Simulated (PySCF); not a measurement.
Correlation energy of At³⁺ (astatine, charge +3)

[Xe] 4f14 5d10 6s2 6p2, high-spin 3P determinant. Calculation: PySCF 2.14, in aug-cc-pwCVTZ-DK3; the spin-free X2C one-electron Hamiltonian (Gaussian nucleus). Frozen: [Xe] 4f14 5d10; 4 electrons correlated.

```csv
level,correlation energy (mhartree)
CCSD,-51.92
(T),-0.81
CCSD(T),-52.73
```

Diagnostics: T1 = 0.0042, D1 = 0.0107, largest double amplitude 0.067.

Spin-orbit coupling is strong in this species (close to jj coupling), so the high-spin LS determinant is a model state, not a physical level.

Cost of the coupled-cluster step: roughly 27 core-seconds, for 4 correlated electrons.

Iterations:

```
CC2 = 0
CCSD nocc = (np.int64(3), np.int64(1)), nmo = (86, 86)
frozen orbitals [[0, 1, 2, 3, 4, 5, 6, 7, 8, 9, 10, 11, 12, 13, 14, 15, 16, 17, 18, 19, 20, 21, 22, 23, 24, 25, 26, 27, 28, 29, 30, 31, 32, 33, 34, 35, 36, 37, 38], [0, 1, 2, 3, 4, 5, 6, 7, 8, 9, 10, 11, 12, 13, 14, 15, 16, 17, 18, 19, 20, 21, 22, 23, 24, 25, 26, 27, 28, 29, 30, 31, 32, 33, 34, 35, 36, 37, 38]]
max_cycle = 100
direct = 0
conv_tol = 1e-08
conv_tol_normt = 1e-06
diis_space = 8
diis_start_cycle = 0
Init t2, MP2 energy = -0.0428998070377439
Init E_corr(UCCSD) = -0.0428998070378113
cycle = 1  E_corr(UCCSD) = -0.0497149580901836  dE = -0.00681515105  norm(t1,t2) = 0.0278997
cycle = 2  E_corr(UCCSD) = -0.0512710981595021  dE = -0.00155614007  norm(t1,t2) = 0.00854701
cycle = 3  E_corr(UCCSD) = -0.0519279544659185  dE = -0.000656856306  norm(t1,t2) = 0.00310738
cycle = 4  E_corr(UCCSD) = -0.0519144705904885  dE = 1.34838754e-05  norm(t1,t2) = 0.000376382
cycle = 5  E_corr(UCCSD) = -0.0519157430340033  dE = -1.27244351e-06  norm(t1,t2) = 3.80571e-05
cycle = 6  E_corr(UCCSD) = -0.0519156395671617  dE = 1.03466842e-07  norm(t1,t2) = 4.77275e-06
cycle = 7  E_corr(UCCSD) = -0.0519156761654988  dE = -3.65983371e-08  norm(t1,t2) = 6.66245e-07
cycle = 8  E_corr(UCCSD) = -0.0519156686392106  dE = 7.52628815e-09  norm(t1,t2) = 8.25258e-08
UCCSD converged
E(UCCSD) = -22862.73290279052  E_corr = -0.05191566863921063
UCCSD(T) correction = -0.000812611591499081
```

Spin-orbit coupling is strong in this species, so the high-spin LS determinant is a model state.
